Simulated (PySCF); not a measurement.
# Ionising AsAt

r²SCAN; PySCF, scalar-relativistic core potentials, basis sets As cc-pVDZ-PP with ECP10, At cc-pVDZ-PP with ECP60. Neutral (UKS): triplet (π ↑↑), Re = 2.604 Å, ωe = 226 cm⁻¹, De = 2.19 eV, HOMO -5.62 eV, LUMO -3.47 eV.

AsAt⁺ (UKS): doublet (π ↑), Re = 2.484 Å, ωe = 270 cm⁻¹. The energies at the minima are -594.94998 hartree for AsAt and -594.63688 for AsAt⁺.

**Question.** Work out the adiabatic ionisation energy, without and with harmonic zero-point energies (1 hartree = 27.2114 eV, 1 eV = 8065.5 cm⁻¹), and the change of the bond length.

**Answer.** At r²SCAN: 0.31310 hartree = 8.520 eV between the minima; the zero-point term (270.0 − 226.0)/2 cm⁻¹ = +0.003 eV makes it 8.523 eV. Re changes by -12.0 pm against the neutral. The electron leaves a π orbital, and the shorter bond of the ion fits an antibonding orbital, or a change in how ionic the bond is.

Spin–orbit coupling is left out, which matters for elements this heavy, above all for dissociation energies. States were picked by a PBE0 search and need not be the measured ground states.
